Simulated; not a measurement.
The gradient vanishes at this geometry of WF4(OH).

```xyz
7

W     -0.3387    -0.2434    -0.0109
F      1.0934    -0.6532    -1.2077
F     -1.7838     0.1151     1.1498
F     -1.3936     0.2641    -1.4269
F     -0.0007    -1.7795     0.9389
O      0.7882     1.1405     0.5209
H      1.6351     1.1564     0.0360
```
Charge 0, spin multiplicity 2.

Question: Minimum or saddle, according to r2SCAN/def2-TZVP with def2 ECPs, unrestricted as run?

Answer: Minimum. Harmonic wavenumbers (cm⁻¹): 107, 130, 181, 188, 235, 266, 268, 622, 630, 651, 706, 718, 753, 916, 3608. No other multiplicity that converged ends lower. At this point <S²> = 0.75. Spin–orbit coupling is left out, which matters for heavy atoms.
